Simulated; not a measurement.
Md3+, configuration [Rn] 5f12. All-electron calculation, Dirac Kohn-Sham, LDA (Slater exchange, Perdew-Wang correlation), spin-unpolarised, spherical densities, point nucleus; open shells fill j = l - 1/2 first. Program: a radial shooting solver on a logarithmic mesh with Libxc functionals.

X-ray form factor f0, the Fourier transform of the density (f0(0) = 98):

sin(theta)/lambda (1/angstrom),f0 (electrons)
0.05,97.134
0.1,94.673
0.15,90.976
0.2,86.510
0.25,81.723
0.3,76.963
0.4,68.295
0.5,61.121
0.6,55.264
0.8,46.299
1,39.708
1.25,33.444
1.5,28.421
2,20.775

Timing: the run behind this needed 0.29 s on one thread (processor not recorded).
